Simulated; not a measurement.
Reactions of `CO[AsH][SiH3]`.

Calculated with an electronic-structure code (gas phase, PBE0-D4/def2-TZVP geometries, no zero-point term in ΔE). CCSD(T)/CBS is the MP2 limit (def2-TZVPP, def2-QZVPP) plus CCSD(T) − MP2 in def2-TZVPP, frozen cores. This one scheme is used for every species. DFT in def2-TZVPP. For As outer-core shells are correlated without core-valence functions, which leaves a few kJ/mol of doubt a bond. Scalar relativity is left out up to krypton. One conformer a species, not always the lowest.

| reaction | CCSD(T)/CBS(def2) (kJ/mol) |
| --- | --- |
| `CO[AsH][SiH3]` + `C=[CH][AlH][F]` → `C=[CH][Al]([F])[SiH3]` + `CO[AsH2]` | 9 |
| `CO[AsH][SiH3]` + `COCN` → `NCOC[SiH3]` + `CO[AsH2]` | ? |
| `CO[AsH][SiH3]` + `[NH2][Al]([OH])[F]` → `C[NH][Al]([OH])[F]` + `O[AsH][SiH3]` | -10 |
| `CO[AsH][SiH3]` + `F[SiH2]P` → `F[SiH2]P[SiH3]` + `CO[AsH2]` | -12 |
| `CO[AsH][SiH3]` + `B[SiH](O)F` → `[SiH3][AsH2]` + `B[Si](O)(F)OC` | -165 |
| `CO[AsH][SiH3]` + `[AlH2][Cl]` → `[SiH3][AlH][Cl]` + `CO[AsH2]` | 9 |
| `CO[AsH][SiH3]` + `CCCC#N` → `CC[AsH][SiH3]` + `COCC#N` | ? |
| `CO[AsH][SiH3]` + `C=C[SiH](C)O` → `C=C[SiH](C)O[SiH3]` + `CO[AsH2]` | -92 |
| `CO[AsH][SiH3]` + `OC[SiH2]Cl` → `[SiH3]OC[SiH2]Cl` + `CO[AsH2]` | ? |
| `CO[AsH][SiH3]` + CH₄ → `C[AsH][SiH3]` + CH₃OH | 1 |

Q: Fill in the missing values. (Estimate.)

A: The calculation gave: `CO[AsH][SiH3]` + `COCN` → `NCOC[SiH3]` + `CO[AsH2]`: +37.6 kJ/mol; `CO[AsH][SiH3]` + `CCCC#N` → `CC[AsH][SiH3]` + `COCC#N`: +44.6 kJ/mol; `CO[AsH][SiH3]` + `OC[SiH2]Cl` → `[SiH3]OC[SiH2]Cl` + `CO[AsH2]`: -70.7 kJ/mol.

Largest T1 diagnostic: 0.013, for `C=[CH][Al]([F])[SiH3]`.

Wall times of runs on species here (4 to 16 atoms): PBE0-D4/def2-TZVPP single point (26 runs), 0.25 to 8 s each on 2 to 4 threads, plus one NVIDIA H100 GPU for one of the runs; PBE0-D4/def2-TZVP vibrational analysis (20 runs), 1.7 s to 13 min each on 2 to 4 threads, plus one NVIDIA H100 GPU for one of the runs. They ran on various AMD EPYC, Arm Neoverse and Intel Xeon processors (where recorded). Some hosts and some GPUs were shared with other jobs. The program was a development build.
